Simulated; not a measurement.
# Two structures, one formula

The two ends of one reaction step of CH$_{6}$FNOSi, singlet (PBE0-D4/def2-TZVP).

A:

```
11
angstrom
H 1.9348 1.3284 0.0405
N 1.2298 -0.0244 -0.1650
C -0.0245 0.1191 0.0276
Si -1.3448 -1.2494 -0.0984
O -0.5212 1.3059 0.3499
H 0.2161 1.9576 0.3976
F 1.9726 2.2960 0.2473
H 1.5057 -0.9671 -0.4058
H -2.0069 -1.3990 1.2183
H -0.6309 -2.4945 -0.4741
H -2.3306 -0.8725 -1.1379
```

B:

```xyz
11
angstrom
H 1.8816 0.7047 -0.0910
N 1.2237 -0.0636 -0.1738
C -0.0761 0.1678 0.0465
Si -1.3383 -1.2700 -0.1032
O -0.5096 1.2838 0.3475
H 0.6658 2.3053 0.4174
F 1.5490 2.6952 0.3872
H 1.5521 -0.9801 -0.4176
H -1.9976 -1.4208 1.2136
H -0.6346 -2.5265 -0.4767
H -2.3158 -0.8959 -1.1499
```

Program: an electronic-structure code. Basis: def2-TZVPP. Cores are frozen in the correlated methods. B3LYP uses VWN-RPA correlation.

Task: Which structure is lower at CCSD(T), and by how much? (To be estimated.)

Result: The calculation gives: B, by 0.373 eV (electronic energy, against the other). By their contacts, A is a complex of CH₅NOSi ([NH][C]([OH])[SiH3]) + HF and B is a complex of CH₅NOSi ([NH2][C]([O])[SiH3]) + HF.

All methods give the same order:

```csv
method,E(B) − E(A) (eV)
SPW92,-0.325
PBE-D4,-0.401
BLYP-D4,-0.424
r2SCAN-D4,-0.416
B97M-V,-0.438
PBE0-D4,-0.413
B3LYP-D4,-0.432
r2SCAN0-D4,-0.421
BHLYP-D4,-0.450
CAM-B3LYP-D4,-0.422
wB97X-V,-0.424
wB97M-V,-0.401
B2PLYP,-0.428
PBE-QIDH,-0.414
RPA on PBE,-0.375
HF,-0.523
MP2,-0.390
CCSD,-0.389
CCSD(T),-0.373
```

T1 diagnostic: at most 0.015.

Labels in which every atom is bracketed show which atoms are joined, not bond orders.

For scale, one of the runs: CCSD(T)/def2-TZVPP, 250 basis functions, launched by `dft run in.yaml --threads 8 --pin off --events-out ev --progress --plain --max-ram 19148MiB`. The run took 53 s on 8 CPU threads of an Intel Xeon Platinum 8259CL (shared host), with 5.6 GiB of host memory at its peak.
